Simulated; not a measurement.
Spin states of [Al(Me)Cl]+ ([CH3][Al+][Cl]). Each multiplicity (1, 3) was relaxed separately from this start (or a copy with other small noise):

```xyz
6

Al     0.1179    -0.8991     0.7587
C     -0.0805     0.6310    -0.4807
H     -0.9178     1.2276    -0.2040
H     -0.2771     0.2158    -1.5196
H      0.7828     1.2192    -0.5451
Cl     0.3747    -2.3944     1.9907
```

Charge 1. Energies are electronic, without zero-point terms. Only these multiplicities were tried. The multiplicity alone is fixed; the spatial state is the one that the search reached.

### Question
What spin state does PBE0/def2-TZVP (unrestricted) prefer here?

### Answer
Singlet < triplet. The singlet lies lowest; the triplet follows 68.3 kcal/mol above it.

| state | ΔE (kcal/mol) | <S²> | point group | bonding | Hessian |
|---|---|---|---|---|---|
| singlet | 0.0 | 0.00 | C3v | same bonds, linear | minimum |
| triplet | 68.3 | 2.01 | Cs | same bonds, bent, 93° | minimum |

- singlet: distances Al1–C2 1.903 Å, Al1–Cl6 2.010 Å; angles at Al1 180°.
- triplet: distances Al1–C2 2.254 Å, Al1–Cl6 2.062 Å; angles at Al1 93°.
